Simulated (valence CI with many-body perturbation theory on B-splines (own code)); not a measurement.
**Which ion has this spectrum?**

A relativistic CI+MBPT calculation for an atom or ion with 40 electrons gives these levels (cm⁻¹):

| J | Parity | E | g |
| --- | --- | --- | --- |
| 0 | even | 0 |  |
| 1 | even | 1065256 | 1.49 |
| 4 | even | 1133168 | 1.04 |
| 2 | even | 1155539 | 1.16 |
| 3 | even | 1170415 | 1.08 |
| 2 | even | 2173758 | 1.36 |
| 0 | even | 2179202 |  |
| 4 | even | 2198094 | 1.12 |
| 3 | even | 2206958 | 1.19 |
| 5 | even | 2226781 | 1.08 |
| 6 | even | 2245693 | 1.06 |
| 1 | even | 2257983 | 1.01 |
| 3 | even | 2267449 | 1.03 |
| 4 | even | 2277786 | 1.03 |

The energies are calculated, and their last digits are not significant.

Q: Which is it?
A. Sg66+
B. Bh67+
C. Cn72+
D. Mt69+

A: D. Mt69+, ground level (4d3/2^4) J=0.

The run behind this took 40 s on one thread of Intel Xeon at 2.3 GHz. The host was shared with other jobs.
